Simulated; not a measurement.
An input meant for cis-MoO2(S2COMe)2 (C4H6MoO4S4) (charge 0, singlet; atoms displaced at random, 0.15 Å in each coordinate).

```yaml
crystal:
  periodic: [false, false, false]
  atoms:
    - {symbol: Mo, position_ang: [0.664137, -0.169646, 2.049133]}
    - {symbol: O, position_ang: [-0.162090, -0.410545, 3.457055]}
    - {symbol: O, position_ang: [2.454476, 0.221011, 2.230311]}
    - {symbol: S, position_ang: [-1.837305, -0.257803, 0.925940]}
    - {symbol: C, position_ang: [-1.628796, 1.226895, 0.856658]}
    - {symbol: O, position_ang: [-2.262637, 2.063847, 0.253416]}
    - {symbol: C, position_ang: [-1.959440, 3.467383, 0.329895]}
    - {symbol: S, position_ang: [-0.037975, 1.845609, 1.160771]}
    - {symbol: H, position_ang: [-3.033223, 4.327115, -0.556925]}
    - {symbol: H, position_ang: [-2.139262, 4.153267, 1.307411]}
    - {symbol: H, position_ang: [-1.394591, 3.817480, -0.602444]}
    - {symbol: S, position_ang: [0.495869, -2.479922, 1.298041]}
    - {symbol: C, position_ang: [0.953544, -2.200199, -0.158298]}
    - {symbol: O, position_ang: [1.436855, -3.022158, -1.427221]}
    - {symbol: C, position_ang: [1.877785, -2.992937, -2.443739]}
    - {symbol: S, position_ang: [1.292373, -0.525385, -0.638795]}
    - {symbol: H, position_ang: [2.040254, -3.821104, -2.833021]}
    - {symbol: H, position_ang: [1.049200, -2.254837, -3.114436]}
    - {symbol: H, position_ang: [2.855991, -2.661789, -2.170089]}
basis:
  gaussian: {orbitals: def2-mTZVPP}
hamiltonian: {xc: {name: r2SCANh}, pseudopotentials: {relativity: scalar}}
multiplicity: 3
```

```sh
$ dft run in.yaml --threads 2 --pin off --events-out ev --progress --plain --max-ram 32768MiB --backend cuda --devices 0, --max-vram 18GiB
```

Output, abridged:

```
Error: YAML parse error: error: line 26 column 1: unknown field `multiplicity`, expected one of crystal, accuracy, basis, kpoints, hamiltonian, magnetization, projection, total_charge, correlation, batch, efield, external_charges, scf, relax, neb, saddle, md, ramp, phonons, dielectric, real_time, elastic, magnetic_configurations, gw, evaluate, workflow, output, checkpoint, execution
24 |   gaussian: {orbitals: def2-mTZVPP}
25 | hamiltonian: {xc: {name: r2SCANh}, pseudopotentials: {relativity:…
26 | multiplicity: 3
```

(1) What is wrong with this run?

Answers

(1) The input holds a key that doesn't belong there (the spin goes under magnetization). The program refused the input.

The calculation behind this (19 atoms in its input) lasted 0.05 s of wall time on one NVIDIA H100 GPU, with 2 threads of AMD EPYC 7R13. The host and GPU were shared, so the time is rough. The program was a development build.
